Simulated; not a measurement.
A nudged elastic band was laid between two geometries of CH8AlBSSi2 (14 atoms, charge 0, multiplicity 1).

These are results of RKS B3LYP-D4/def2-SVP, not measurements.

- movable images: 5
- climbing image: yes
- spring: 5.0 eV/Å²
- optimiser: quadratic models (default)
- start path: IDPP
- force threshold: 0.05 eV/Å
- iteration limit: 40
- end points: relaxed

Initial state:

```xyz
14
Properties=species:S:1:pos:R:3
Si -1.324 -0.654 0.990
C -0.002 0.086 -0.127
Si 1.698 -0.594 0.308
B -0.070 1.665 -0.123
S -0.815 2.414 -1.623
Al -0.576 0.250 -1.988
H -2.685 -0.271 0.497
H -1.232 -2.144 0.981
H -1.193 -0.179 2.401
H 2.730 -0.015 -0.606
H 1.723 -2.079 0.148
H 2.082 -0.263 1.712
H 0.353 2.384 0.749
H -0.703 -0.630 -3.290
```

Final state:

```xyz
14
Properties=species:S:1:pos:R:3
Si -1.318 -0.627 1.020
C 0.000 0.113 -0.102
Si 1.568 -0.926 -0.069
B 0.249 1.637 0.232
S -0.468 2.822 -0.972
Al -0.714 0.787 -1.791
H -1.545 -2.061 0.671
H -0.939 -0.544 2.462
H -2.612 0.103 0.838
H 2.578 -0.357 -1.015
H 1.278 -2.327 -0.496
H 2.178 -0.962 1.294
H 0.885 2.057 1.168
H -1.151 0.255 -3.210
```

**Question.** What changes between the two ends?

**Answer.** No bond is made or broken. The dihedral H8–Si1–C2–Si3 goes from -52 to 67°. The two ends are copies of one structure, up to a mirror image or an exchange of like atoms.

**Question.** What energy profile does the band end with?

**Answer.** It converged. The highest image is number 3 of 0 to 6, 1.3 kcal/mol above the ends, which have the same energy within 2 meV. A vibrational analysis at the climbing image gives one clearly imaginary mode, 121i cm⁻¹: a first-order saddle point.

```csv
image,path coordinate (Å),energy (kcal/mol),dihedral H8–Si1–C2–Si3 (°)
0,0.00,0.0,-52
1,0.80,0.3,-33
2,1.59,0.9,-12
3,2.39,1.3,8
4,3.18,1.0,28
5,3.96,0.3,48
6,4.75,0.0,67
```

**Question.** What is the geometry of the highest image?

**Answer.** 
```xyz
14
Properties=species:S:1:pos:R:3
Si -1.323 -0.636 1.003
C 0.009 0.116 -0.111
Si 1.599 -0.879 -0.001
B 0.176 1.658 0.192
S -0.552 2.775 -1.073
Al -0.666 0.709 -1.844
H -2.432 -1.225 0.187
H -0.761 -1.721 1.860
H -1.930 0.404 1.885
H 2.622 -0.319 -0.939
H 1.354 -2.301 -0.388
H 2.170 -0.858 1.379
H 0.757 2.136 1.135
H -1.035 0.112 -3.255
```

**Question.** What are the harmonic wavenumbers there?

**Answer.** 121i, 26, 106, 145, 148, 166, 204, 338, 433, 455, 470, 568, 616, 637, 650, 674, 753, 757, 858, 883, 939, 950, 954, 959, 961, 969, 997, 1104, 1958, 2185, 2195, 2207, 2211, 2217, 2218, 2604 cm⁻¹.

The band took 6 iterations and of the order of 5 core-minutes.

Run time: 2.6 min on 2 threads of Intel(R) Xeon(R) Platinum 8488C (Sapphire Rapids), on a shared host, peak memory 0.41 GiB.
